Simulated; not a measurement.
Reactions of GaH6NSSi, SMILES `N[SiH](S)[GaH2]`.

Isolated molecules relaxed with PBE0-D4/def2-TZVP; ΔE leaves out vibrations. CCSD(T)/CBS adds triple-zeta CCSD(T) − MP2 to the extrapolated MP2 energy (def2 sets, frozen cores). This one scheme is used for every species. Functionals use def2-TZVPP. B3LYP here is the variant with VWN-RPA as its local correlation; programs differ in this. For As, Ga outer-core shells are correlated without core-valence functions, which leaves a few kJ/mol of doubt a bond. Scalar relativity is left out up to krypton. One conformer a species, not always the lowest. Close contacts that the SMILES don't draw, and that count in the energies: Ga···S 2.70 Å in `N[SiH](S)[GaH2]`.

```tsv
reaction	HF/CBS(def2) (kcal/mol)	PBE0-D4 (kcal/mol)	B3LYP-D4 (kcal/mol)
`N[SiH](S)[GaH2]` + `CCO` → `CC[O][GaH2]` + `N[SiH2]S`	-19.5	-6.9	-11.3
`N[SiH](S)[GaH2]` + `O[AsH2]` → `N[SiH](O)S` + `[GaH2][AsH2]`	-54.8	-44.0	-45.2
`N[SiH](S)[GaH2]` → `[SH][GaH2]` + `N[SiH]`	20.7	36.1	29.9
`N[SiH](S)[GaH2]` + `NB1CS1` → `[GaH2][NH]B1CS1` + `N[SiH2]S`	-17.8	-4.9	-8.3
```

Problem. Give the CCSD(T)/CBS values in the same order. (Best estimate.)

Solution. The calculation gave: -10.8, -46.6, 32.0, -9.5 kcal/mol.

Largest T1 diagnostic: 0.015, for `N[SiH]`.

Wall times of runs on species here (5 to 11 atoms): PBE0-D4/def2-TZVPP single point (11 runs), 0.96 to 7 s each on 2 to 4 threads; PBE0-D4/def2-TZVP vibrational analysis (11 runs), 22 s to 2.6 min each on 2 to 4 threads, plus one NVIDIA H100 GPU for 2 of the runs. They ran on various AMD EPYC and Arm Neoverse processors (where recorded). Some hosts and some GPUs were shared with other jobs. The program was a development build.
